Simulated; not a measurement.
Cost and result for the atomization energy of `CN[SiH2]F` (10 atoms, 9 bonds).

```json
{"atom": "C1", "x (Å)": "0.525", "y (Å)": "-0.738", "z (Å)": "1.079"}
{"atom": "N2", "x (Å)": "0.385", "y (Å)": "-0.377", "z (Å)": "-0.317"}
{"atom": "Si3", "x (Å)": "-0.569", "y (Å)": "0.887", "z (Å)": "-0.915"}
{"atom": "F4", "x (Å)": "-2.147", "y (Å)": "0.586", "z (Å)": "-0.941"}
{"atom": "H5", "x (Å)": "0.254", "y (Å)": "0.116", "z (Å)": "1.704"}
{"atom": "H6", "x (Å)": "1.560", "y (Å)": "-0.999", "z (Å)": "1.317"}
{"atom": "H7", "x (Å)": "-0.117", "y (Å)": "-1.576", "z (Å)": "1.370"}
{"atom": "H8", "x (Å)": "0.698", "y (Å)": "-1.089", "z (Å)": "-0.957"}
{"atom": "H9", "x (Å)": "-0.174", "y (Å)": "1.133", "z (Å)": "-2.320"}
{"atom": "H10", "x (Å)": "-0.416", "y (Å)": "2.057", "z (Å)": "-0.019"}
```

Total charge 0; spin multiplicity 1. The structure was optimised at the PBE0-D4/def2-TZVP level. It is one conformer, not always the lowest. Program: an electronic-structure code. Hardware: A = 2 threads of an AMD EPYC 7R13 on a shared host; B = 2 threads of an AMD EPYC 7R13 on a shared host and a share of an NVIDIA H100 80 GB. Times are those of one run each, without the atoms' runs, and a repeat can differ threefold. Electronic energies, without spin–orbit coupling; frozen cores. CCSD(T)/CBS extrapolates def2-TZVPP and def2-QZVPP, and its time is that of the two runs behind it. T1 = 0.011. B3LYP takes the VWN-RPA correlation (the form of Gaussian; ORCA's B3LYP/G).

CCSD(T)/CBS is a level of theory with its own doubt, some kJ/mol a heavy atom from the limit and from the frozen cores, so smaller differences don't rank the functionals.

```tsv
level	functions	wall time	atomization (kJ/mol)	difference from CCSD(T)/CBS	per bond
PBE-D4/def2-TZVPP (with forces) [A]	219	2.2 s	3660.2	23.7	2.6
PBE0-D4/def2-TZVPP [A]	219	2.4 s	3604.6	-31.9	-3.5
B3LYP-D4/def2-TZVPP (with forces) [A]	219	3.6 s	3633.5	-3.0	-0.3
r2SCAN-D4/def2-TZVPP (with forces) [A]	219	4.1 s	3615.1	-21.4	-2.4
B2PLYP/def2-TZVPP [A]	219	4.5 s	3596.2	-40.3	-4.5
CCSD(T)/def2-TZVPP [B]	219	4.5 s	3535.2	-101.3	-11.3
ωB97X-V/def2-TZVPP [A]	219	6 s	3644.4	7.9	0.9
ωB97M-V/def2-TZVPP (with forces) [A]	219	8.5 s	3640.2	3.7	0.4
CCSD(T)/def2-QZVPP [B]	421	20 s	3596.5	-40.0	-4.4
CCSD(T)/CBS(def2)	–	25 s	3636.5	0.0	0.0
```

From PBE to PBE0 (25 % exact exchange), in def2-TZVPP and without D4, the atomization energy moves by −53.0 kJ/mol: exact exchange takes away binding that semilocal exchange gives to molecules. The D4 term adds +25.7 kJ/mol with B3LYP and +13.4 kJ/mol with PBE0; it sums over pairs of atoms, weighted by their polarisabilities, and B3LYP, whose exchange is more repulsive, gets the larger term. In def2-TZVPP, CCSD(T) changes the Hartree–Fock value by +873.6 kJ/mol (the triples alone add +42.5 kJ/mol) and MP2 changes it by +916.0 kJ/mol; breaking electron pairs costs correlation energy, which Hartree–Fock lacks.
